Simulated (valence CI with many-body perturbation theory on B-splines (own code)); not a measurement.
# Ac²⁴⁺: calculated level list

Computed by configuration interaction combined with many-body perturbation theory (CI+MBPT): five valence electrons over a frozen Dirac-Fock core [Kr] 4d10 4f14, a basis of 9 s, 9 p, 8 d, 6 f, 3 g, 1 h functions for each j, with the one-electron correlation potential Σ1, the two-electron term Σ2, the three-electron term Σ3, Breit, model QED; selected CI, second order for the rest, scaled by the run's own slope (own B-spline code, finite nucleus).

No measured spectrum was set against this ion. As an estimate, levels hold to about 250 cm⁻¹ or 0.2 % of their energy and the worst to 1 %, as in measured heavy ions of charge 2 to 7; those with d or f electrons hold less well. The list stops below the first excitations out of the core.

Levels 1 to 10 of 10, with energies above the lowest level, (5s^2 5p1/2^2 5p3/2) J=3/2. "Leading %" is the weight of the configuration and term that name the level; weights of strongly mixed levels are sums over their largest components and can fall short, so below about 35 % the name and the second component can differ from the true leading terms, or belong to a minority configuration. In the jj column 3d3/2^4 stands for four electrons in 3d with j = 3/2.

| No. | Configuration | Term | J | E (cm⁻¹) | Leading % | g | Second component | Leading jj |
| --- | --- | --- | --- | --- | --- | --- | --- | --- |
| 1 | 5s²5p³ | ²P° | 3/2 | 0 | 47 | 1.367 | 26 % 5s²5p³ ⁴S° | 5s^2 5p1/2^2 5p3/2 (99 %) |
| 2 | 5s²5p³ | ⁴S° | 3/2 | 404820 | 54 | 1.458 | 45 % 5s²5p³ ²D° | 5s^2 5p1/2 5p3/2^2 (99 %) |
| 3 | 5s²5p³ | ²D° | 5/2 | 429630 | 99 | 1.198 |  | 5s^2 5p1/2 5p3/2^2 (99 %) |
| 4 | 5s²5p³ | ²P° | 1/2 | 461150 | 99 | 0.663 |  | 5s^2 5p1/2 5p3/2^2 (99 %) |
| 5 | 5s²5p²5d | ²D | 3/2 | 757120 | 38 | 0.794 | 34 % 5s²5p²5d ⁴F | 5s^2 5p1/2^2 5d3/2 (97 %) |
| 6 | 5s5p⁴ | ⁴P | 5/2 | 845480 | 24 | 1.315 | 19 % 5s²5p²5d ²D | 5s^2 5p1/2^2 5d5/2 (65 %) |
| 7 | 5s²5p³ | ²P° | 3/2 | 870930 | 52 | 1.306 | 28 % 5s²5p³ ²D° | 5s^2 5p3/2^3 (98 %) |
| 8 | 5s5p⁴ | ⁴P | 5/2 | 907230 | 47 | 1.374 | 17 % 5s5p⁴ ²D | 5s 5p1/2^2 5p3/2^2 (64 %) |
| 9 | 5s5p⁴ | ²S | 1/2 | 956720 | 58 | 2.112 | 30 % 5s5p⁴ ⁴P | 5s 5p1/2^2 5p3/2^2 (94 %) |
| 10 | 5s5p⁴ | ²P | 3/2 | 964830 | 40 | 1.175 | 34 % 5s5p⁴ ²D | 5s 5p1/2^2 5p3/2^2 (89 %) |

The ionisation energy to 5s²5p² ³P0 of the next ion comes out as 682.83 eV (NIST: 710 ± 40 eV (theoretical)). All 10 levels together are meant to be complete up to 969460 cm⁻¹.

Timing: the calculation behind this took 1.8 min of wall time on one thread of Arm Neoverse V1. The host was shared with other jobs.
